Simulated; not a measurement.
A set of 12 reactions (group exchange), with CCSD(T)/CBS values in kJ/mol:

```csv
reaction,ΔE
`NCBBr` + `N#COCO` → `OCBBr` + `N#COCN`,-10.4
`CO[Si]Cl` + `[SiH3][AlH][SnH3]` → `C[SiH2][AlH][SnH3]` + `O[Si]Cl`,-88.2
`N[BH][Al]([Cl])[Cl]` + `IC1C=C1` → `NBC1C=C1` + `[Cl][Al]([Cl])[I]`,-191.7
`BC(C)(C)C` + `O/C=C/[SiH3]` → `B[SiH2]/C=C/O` + `CC(C)C`,25.3
`OCB(F)O[SiH3]` + CH₄ → `CB(F)O[SiH3]` + CH₃OH,3.0
`CBC=S` + `CCCC(C)C` → `CC(C)CC(C)C` + `BC=S`,36.7
`BC(B)[SiH3]` + `C=CC[SiH3]` → `BC(=C)C[SiH3]` + `BC[SiH3]`,12.4
`CC(C)(C)S` + `CSS[SiH3]` → `C[SiH2]SSC` + `CC(C)S`,-38.4
`Cl[Si](Cl)(Cl)[GeH3]` + `NC(O)(O)F` → `N[C](O)(F)[GeH3]` + `O[Si](Cl)(Cl)Cl`,-61.5
`BB(F)BF` + `CBCC` → `BB(C)CC` + `FBBF`,-11.0
`COB(C)N` + `F/C=C\S` → `COB(C)F` + `N/C=C\S`,-81.0
`[SeH][SiH]1C[SiH2]1` + `COCO` → `COC(O)[SeH]` + `C1[SiH2][SiH2]1`,118.1
```

Computed with an electronic-structure code on PBE0-D4/def2-TZVP structures; ΔE is electronic, products minus reactants. CCSD(T)/CBS is the MP2 limit (def2-TZVPP, def2-QZVPP) plus CCSD(T) − MP2 in def2-TZVPP, frozen cores. This one scheme is used for every species. Double bonds are as drawn, so ΔE can hold a change between cis and trans. DFT in def2-TZVPP. B3LYP here is the variant with VWN-RPA as its local correlation; programs differ in this. Elements past krypton have def2 core potentials. For Br, Ge, I, Se, Sn outer-core shells are correlated without core-valence functions, which leaves a few kJ/mol of doubt a bond. Scalar relativity is left out up to krypton. Each species was taken in one conformer, which may not be the lowest. Close contacts that the SMILES don't draw, and that count in the energies: S···B 2.17 Å in `BC=S`.

(1) Give the mean, mean absolute and largest difference (level minus CCSD(T)/CBS, kJ/mol) for: PBE-D4, PBE0-D4, B3LYP-D4, ωB97X-V, ωB97M-V, PBE, r2SCAN, B3LYP, HF/def2-TZVPP, CCSD(T)/def2-TZVPP, MP2/def2-QZVPP, SCS-MP2/def2-QZVPP, MP2/CBS(def2), CCSD/CBS(def2). (Best estimate.)

The largest T1 diagnostic in the set is 0.021, for `BC=S` (customary mark 0.02).

CCSD(T)/CBS is a level of theory with its own doubt, and the functionals carry their triple-zeta basis error, so these figures describe this set and don't rank the functionals.

Results:

(1) The program gave:
| level | mean | mean absolute | largest |
| --- | --- | --- | --- |
| PBE-D4 | 0.4 | 9.1 | -35.3 |
| PBE0-D4 | 0.3 | 6.2 | -25.5 |
| B3LYP-D4 | 1.9 | 5.1 | 12.3 |
| ωB97X-V | 1.3 | 3.0 | 8.7 |
| ωB97M-V | 0.1 | 2.1 | 4.5 |
| PBE | 0.3 | 9.8 | -35.7 |
| r2SCAN | -0.8 | 5.5 | -23.7 |
| B3LYP | 1.7 | 6.0 | 12.1 |
| HF/def2-TZVPP | 5.4 | 13.0 | 59.5 |
| CCSD(T)/def2-TZVPP | 0.8 | 1.8 | -4.0 |
| MP2/def2-QZVPP | -2.8 | 3.5 | -7.7 |
| SCS-MP2/def2-QZVPP | -0.4 | 2.7 | 8.5 |
| MP2/CBS(def2) | -3.0 | 4.0 | -8.9 |
| CCSD/CBS(def2) | 0.7 | 2.1 | 9.6 |

Wall-clock times of runs on species here (4 to 23 atoms): PBE-D4/def2-TZVPP single point (48 runs), 0.3 to 8.5 s each on 2 to 4 threads, plus one NVIDIA H100 GPU for 3 of the runs; wB97X-V/def2-TZVPP single point (48 runs), 0.75 to 23 s each on 2 to 4 threads, plus one NVIDIA H100 GPU for 3 of the runs; PBE0-D4/def2-TZVP relaxation (48 runs), 0.85 s to 3.3 min each on 2 to 4 threads, plus one NVIDIA H100 GPU for 4 of the runs; PBE0-D4/def2-TZVP vibrational analysis (37 runs), 1.7 s to 5.1 min each on 2 to 4 threads, plus one NVIDIA H100 GPU for one of the runs. They ran on various AMD EPYC, Arm Neoverse and Intel Xeon processors (where recorded). Some hosts and some GPUs were shared, and the program was a development build.
